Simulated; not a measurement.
Energy difference R1 + R2 → P1, each structure at its B3LYP-D3(BJ)/def2-TZVP stationary point, reached from a drawn start (curvature not checked).
R1: SiCl4 (SMILES Cl[Si](Cl)(Cl)Cl), charge 0, multiplicity 1.
P1, Cl4H3NSi (SMILES Cl[Si](Cl)(Cl)Cl.N) (charge 0, multiplicity 1, Z-matrix in Å and degrees):
```
Si
Cl 1 2.0332
Cl 1 2.0332 2 111.61
Cl 1 2.0333 2 111.62 3 125.69
Cl 1 2.0450 2 107.22 3 -117.15
N 1 3.3478 2 72.78 5 -180.00
H 6 1.0136 1 111.41 2 -60.21
H 6 1.0137 7 107.55 3 92.24
H 6 1.0137 7 107.54 8 115.57
```
R2, NH3 (SMILES N) (charge 0, multiplicity 1):
| atom | x (Å) | y (Å) | z (Å) |
|---|---|---|---|
| N | 0.0000 | 0.0000 | 0.2791 |
| H | 0.0000 | 0.9428 | -0.0931 |
| H | 0.8165 | -0.4714 | -0.0931 |
| H | -0.8165 | -0.4714 | -0.0931 |

P less R. No zero-point or thermal terms. One arrangement of each flexible species, with no search for the lowest. No counterpoise correction.

Frozen-core correlation throughout.

Codes used: the program with Gaussian orbitals. No computed number here is a measurement.

Total energies in hartree:

| structure | PBE/def2-TZVPPD | r2SCAN/def2-TZVPPD | CCSD(T)/aug-cc-pV(D+d)Z |
|---|---|---|---|
| R1 | -2129.676555 | -2130.433181 | -2127.942286 |
| P1 | -2186.190188 | -2186.985881 | -2184.373372 |
| R2 | -56.512626 | -56.549818 | -56.425257 |

Problem. Work out the reaction energy at each level in kJ/mol (1 hartree = 2625.49964 kJ/mol), and say how far PBE/def2-TZVPPD lies from CCSD(T)/aug-cc-pV(D+d)Z.

Solution. 
- PBE/def2-TZVPPD: (-2186.190188) − (-2129.676555) − (-56.512626) = -0.001007 hartree = -2.6 kJ/mol
- r2SCAN/def2-TZVPPD: (-2186.985881) − (-2130.433181) − (-56.549818) = -0.002882 hartree = -7.6 kJ/mol
- CCSD(T)/aug-cc-pV(D+d)Z: (-2184.373372) − (-2127.942286) − (-56.425257) = -0.005829 hartree = -15.3 kJ/mol
PBE/def2-TZVPPD less CCSD(T)/aug-cc-pV(D+d)Z: 12.7 kJ/mol. CCSD(T)/aug-cc-pV(D+d)Z is the level counted from, the highest shown, and no exact or measured value.
